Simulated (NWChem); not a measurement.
CH5AlCl2O; SMILES of its parts CO.[Cl][AlH][Cl]

```xyz
10

Al    -0.2132     0.2376     0.5961
H     -0.4605     0.1468     2.1481
Cl     0.4259     2.1032    -0.2493
Cl    -1.4522    -0.9456    -0.6752
C      1.7741    -1.9544    -0.0945
O      1.5294    -0.5871     0.2475
H      1.3311    -2.1967    -1.0705
H      1.3001    -2.5680     0.6805
H      2.8563    -2.1403    -0.0919
H      2.0164     0.0337    -0.3186
```
Atoms are numbered in this order, from 1.

Coordinates come from a PBE0/def2-SVP optimisation. B3LYP is NWChem's, with the RPA form of VWN correlation.

Problem. Give the principal values of the shielding tensors (ppm) of Al1, Cl3, Cl4, C5, O6 from B3LYP/6-311G** (spherical d), GIAO (NWChem), with their diamagnetic and paramagnetic parts as GIAO splits them.

Solution. 
```tsv
atom	σ11	σ22	σ33	isotropic	diamagnetic	paramagnetic
Al1	378.5	439.3	481.4	433.1	794.2	-361.2
Cl3	830.7	895.0	1059.7	928.5	1148.7	-220.2
Cl4	870.2	892.5	1054.8	939.2	1148.5	-209.2
C5	98.9	107.9	180.2	129.0	247.7	-118.7
O6	228.2	299.5	356.6	294.8	388.0	-93.2
```
